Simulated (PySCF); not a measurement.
Methyl 2-hexynoate, C7H10O2.
Geometry (PBE0-D3(BJ)/def2-SVP, Å), atoms numbered from 1 in this order:
```xyz
19
C7H10O2 angstrom
C     -2.8328    1.1340   -0.2231
C     -2.8032   -0.3818   -0.1319
C     -1.6063   -1.0142   -0.8514
C     -0.3180   -0.6108   -0.3111
C      0.7464   -0.2601    0.1542
C      1.9734    0.2299    0.7447
O      2.0403    1.1696    1.4945
O      3.0289   -0.4905    0.3523
C      4.2772   -0.0708    0.8752
H     -3.7012    1.5464    0.3117
H     -2.8944    1.4706   -1.2706
H     -1.9256    1.5756    0.2177
H     -3.7221   -0.8082   -0.5670
H     -2.7861   -0.6956    0.9249
H     -1.6746   -2.1148   -0.8129
H     -1.6285   -0.7478   -1.9236
H      4.2772   -0.1144    1.9744
H      5.0264   -0.7583    0.4661
H      4.5026    0.9625    0.5714
```

Level: CAM-B3LYP/def2-SVPD in PySCF, non-relativistic, on one gas-phase PBE0-D3(BJ)/def2-SVP geometry that isn't relaxed in the solvent. The solvent is an IEF-PCM continuum (van der Waals radii × 1.2). The model holds no explicit solvent molecules, cavitation or dispersion.

Gas phase at CAM-B3LYP/def2-SVPD: HOMO -9.22 eV, LUMO 0.09 eV, dipole 2.24 D.

Question: What does the continuum do to the energy, the frontier levels and the dipole at CAM-B3LYP/def2-SVPD in cyclohexane and dimethylsulfoxide?

Answer: 
| solvent | ε | E(solvent) − E(gas) (kcal/mol) | polarisation term (kcal/mol) | distortion of the solute (kcal/mol) | HOMO (eV) | LUMO (eV) | dipole (D) |
| --- | --- | --- | --- | --- | --- | --- | --- |
| cyclohexane | 2.017 | -2.58 | -2.76 | 0.18 | -9.28 | 0.03 | 2.57 |
| dimethylsulfoxide | 46.83 | -6.45 | -7.67 | 1.22 | -9.40 | -0.11 | 3.14 |

The first energy column is the sum of the next two and covers electrostatics alone. From cyclohexane to dimethylsulfoxide the lowering changes by a factor 2.50, Onsager's factor (ε − 1)/(2ε + 1) by 2.40 and ε itself by 23.2.

Question: Which radius a makes the point-dipole formula ΔE = −[(ε − 1)/(2ε + 1)]·μ²/a³ give the value in dimethylsulfoxide, with the gas-phase dipole?

Answer: μ = 0.881 au and |ΔE| = 0.01028 Eh give a = 1.76 Å; the farthest nucleus lies 5.10 Å from the centroid of the nuclei, so such a sphere wouldn't even hold the nuclei. The formula assumes a rigid point dipole at the centre of a sphere.

Question: Give the dipole vector in the frame of the coordinates (D, pointing from negative to positive charge), gas and dimethylsulfoxide.

Answer: Gas (-0.69, -1.62, -1.39), solvent (-0.99, -2.26, -1.94). Its length changes by +40 % and its direction by less than 1°.

Question: How does the static polarisability (CAM-B3LYP/def2-SVPD, frozen core, with the continuum's full static response) change?

Answer: 
| medium | isotropic (au) | principal values (au) | ⟨r²⟩ of the electrons (bohr²) |
| --- | --- | --- | --- |
| gas | 94.3 | 68.6, 83.3, 130.8 | 2046.6 |
| cyclohexane | 104.3 | 76.3, 93.1, 143.5 | 2045.4 |
| dimethylsulfoxide | 123.1 | 94.0, 112.3, 162.9 | 2043.4 |

The isotropic value in dimethylsulfoxide is 1.31 times the gas-phase one; no cavity-field correction is applied. ⟨r²⟩ is taken about the centre of nuclear charge.

The run took about 1.7 min of CPU time (one thread, shared machine). This is the whole response run at CAM-B3LYP/def2-SVPD in dimethylsulfoxide, SCF included.
